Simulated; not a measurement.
Born–Oppenheimer molecular dynamics of CH₅F₂NOSi (11 atoms, charge 0, multiplicity 1). It starts at the highest image of a converged band. Of that band: Neighbouring images differ by up to 3.5 eV, so the band resolves the path poorly. A vibrational analysis at the climbing image gives one clearly imaginary mode, 1557i cm⁻¹: a first-order saddle point.

Method: RKS B3LYP-D4/def2-SVP.

| Quantity | Value |
| --- | --- |
| ensemble | NVE (velocity Verlet) |
| time step | 0.5 fs |
| steps asked | 200 |
| starting velocities drawn for | 100 K |
| seed | 5146 |

First frame:

```xyz
11
Properties=species:S:1:pos:R:3
N -0.476 -1.518 0.908
C 0.495 -0.202 0.792
F 1.671 -0.644 1.313
O 0.670 0.011 -0.561
Si 0.042 1.432 -1.176
F -1.578 1.286 -1.225
H -0.914 -1.776 0.021
H -0.048 -2.295 1.417
H -0.704 -0.477 1.428
H 0.368 2.600 -0.331
H 0.538 1.525 -2.566
```

Task: How far do the bonds stretch over the last three quarters of this one trajectory? (Pairs bonded in most of those frames.)

Result: 
| bond | mean (Å) | spread (Å) | shortest | longest |
| --- | --- | --- | --- | --- |
| N1–C2 | 1.464 | 0.126 | 1.26 | 1.67 |
| N1–H7 | 1.023 | 0.009 | 1.00 | 1.04 |
| N1–H8 | 1.021 | 0.011 | 0.99 | 1.05 |
| C2–F3 | 1.394 | 0.074 | 1.27 | 1.53 |
| C2–O4 | 1.415 | 0.095 | 1.26 | 1.58 |
| C2–H9 | 1.262 | 0.206 | 0.91 | 1.60 |
| O4–Si5 | 1.663 | 0.022 | 1.62 | 1.70 |
| Si5–F6 | 1.622 | 0.011 | 1.60 | 1.64 |
| Si5–H10 | 1.487 | 0.023 | 1.45 | 1.53 |
| Si5–H11 | 1.479 | 0.007 | 1.46 | 1.49 |

Mean temperature of the second half: 1485 K. The conserved energy stayed within 2.3 meV per atom of its start (net change 0.094 meV per atom), so there is no drift, though single steps change it by up to 23 meV in the whole system, a sign of fast motions only just resolved. The system heated up, since it started high on the potential surface and ran downhill. A run of 0.1 ps of so small a system gives no equilibrium averages. The orbitals stay closed-shell, which can raise the energy where a bond breaks towards radicals; this wasn't checked here.

The run took 10 min on 2 threads of Arm Neoverse V1, on a shared host, peak memory 0.26 GiB.
